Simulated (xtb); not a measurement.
HgI, doublet, at a GFN2-xTB geometry (such geometries of metal compounds can be far from the true shape) (the spin is typed, not shown lowest).

xtb was given this input:
```
$ xtb coord --gfn 0 --uhf 1 --json

# file coord
$coord
     -0.0000000000      -0.0000000000      -2.2386860877  hg
      0.0000000000       0.0000000000       3.3791488053  i
$end
```

**Question.** Predict the total energy from GFN0-xTB in xtb.

**Answer.** -4.4021 Eh

**Question.** Predict the partial charges in atom order from GFN0-xTB.

**Answer.** Hg1 0.12, I2 -0.12
